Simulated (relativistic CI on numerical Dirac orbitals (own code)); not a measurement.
# Rg LXIII: q coefficients and field-shift factors

Calculated at this level of theory: Dirac-Coulomb-Breit CI, KLI orbitals optimised for each configuration, derivatives by finite differences, unscaled Slater integrals, QED left out (own radial code, finite nucleus).

CI space (outside the closed core [Ar] 3d10 4p6): 4s²4d¹⁰4f³, 4s²4d¹⁰4f²5s, 4s²4d¹⁰4f²5p, 4s²4d¹⁰4f5s², 4s4d¹⁰4f⁴, 4s²4d¹⁰4f5s5p, 4s²4d¹⁰4f²5d, 4s²4d⁹4f²5s². Levels of other configurations are missing.

With x = (α/α₀)² − 1 an excitation energy changes as ω = ω₀ + qx; K = 2q/ω₀ is the relative enhancement. Terms are leading LS components, so labels can repeat. The field-shift factor is F = δν/δ⟨r²⟩ for the transition from the lowest level.

Lowest level 4s²4d¹⁰4f³ ⁴I°9/2.

| Level | ω₀ (cm⁻¹) | q (cm⁻¹) | F (GHz/fm²) |
| --- | --- | --- | --- |
| 4s²4d¹⁰4f³ ²D°3/2 | 87953 | 4920 | 6.68 |
| 4s²4d¹⁰4f³ ²F°5/2 | 143804 | 9485 | 12.1 |
| 4s²4d¹⁰4f³ ⁴I°11/2 | 320890 | 317900 | 111 |
| 4s²4d¹⁰4f³ ²G°9/2 | 363904 | 315000 | 113 |
| 4s²4d¹⁰4f³ ²K°13/2 | 394839 | 318400 | 117 |
| 4s²4d¹⁰4f³ ⁴F°5/2 | 399803 | 321800 | 117 |
| 4s²4d¹⁰4f³ ²G°7/2 | 402409 | 319000 | 117 |
| 4s²4d¹⁰4f³ ⁴S°3/2 | 402670 | 323200 | 117 |
| 4s²4d¹⁰4f³ ²L°15/2 | 432917 | 313700 | 119 |
| 4s²4d¹⁰4f³ ⁴G°7/2 | 445002 | 327500 | 122 |
| 4s²4d¹⁰4f³ ⁴D°5/2 | 467663 | 320300 | 121 |
| 4s²4d¹⁰4f³ ⁴D°1/2 | 467967 | 321000 | 122 |
| 4s²4d¹⁰4f³ ²I°11/2 | 468704 | 316200 | 121 |
| 4s²4d¹⁰4f³ ⁴D°3/2 | 468808 | 319600 | 121 |
| 4s²4d¹⁰4f³ ²H°9/2 | 506334 | 330100 | 127 |
| 4s²4d¹⁰4f³ ²F°7/2 | 640389 | 352500 | 142 |
| 4s²4d¹⁰4f³ ⁴I°13/2 | 673497 | 628900 | 223 |
| 4s²4d¹⁰4f³ ²H°9/2 | 720595 | 635100 | 227 |
| 4s²4d¹⁰4f³ ⁴I°15/2 | 730129 | 633300 | 228 |
| 4s²4d¹⁰4f³ ²H°11/2 | 732541 | 632800 | 228 |
| 4s²4d¹⁰4f³ ⁴F°7/2 | 737109 | 636300 | 228 |
| 4s²4d¹⁰4f³ ⁴S°3/2 | 749066 | 639500 | 230 |
| 4s²4d¹⁰4f³ ²D°5/2 | 774924 | 639700 | 232 |

At this charge energies of transitions that change n are usually good to better than 1 %, and those within a shell (Δn = 0) to a few per cent.

(1) Which transition from the lowest level has the largest |K|?

Answers

(1) 4s²4d¹⁰4f³ ⁴I°11/2 at 320890 cm⁻¹, K = 1.98.
